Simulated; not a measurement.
Reactions of CH₆FNOSi, SMILES `N[SiH](F)CO`.

Program: an electronic-structure code. Geometries: PBE0-D4/def2-TZVP. ΔE: electronic, gas phase. CCSD(T)/CBS adds triple-zeta CCSD(T) − MP2 to the extrapolated MP2 energy (def2 sets, frozen cores). This one scheme is used for every species. Functionals use def2-TZVPP. B3LYP here is the variant with VWN-RPA as its local correlation; programs differ in this. One conformer a species, not always the lowest.

```json
{"reaction": "`N[SiH](F)CO` + `N[SiH](O)F` → `N[Si@@H](F)O[Si@@H](N)F` + CH₃OH", "CCSD(T)/CBS(def2) (kcal/mol)": "-34.0"}
{"reaction": "`N[SiH](F)CO` + CH₄ → `C[SiH](F)CO` + NH₃", "CCSD(T)/CBS(def2) (kcal/mol)": "?"}
{"reaction": "`N[SiH](F)CO` + `CC[SiH](O)O` → `C[SiH](F)CO` + `NC[SiH](O)O`", "CCSD(T)/CBS(def2) (kcal/mol)": "26.3"}
{"reaction": "`N[SiH](F)CO` + CH₃NH₂ → `CN[SiH](N)F` + CH₃OH", "CCSD(T)/CBS(def2) (kcal/mol)": "-20.2"}
```

Q: Fill in the missing values. (Estimate.)

A: Computed: `N[SiH](F)CO` + CH₄ → `C[SiH](F)CO` + NH₃: +17.4 kcal/mol.

Largest T1 diagnostic: 0.011, for `N[Si@@H](F)O[Si@@H](N)F`.

Wall times of runs on species here: PBE0-D4/def2-TZVP vibrational analysis (8 runs), 1.7 s to 3.3 min each. They ran on 2 to 4 threads of various AMD EPYC and Intel Xeon processors (where recorded). Some shared hosts; development build.
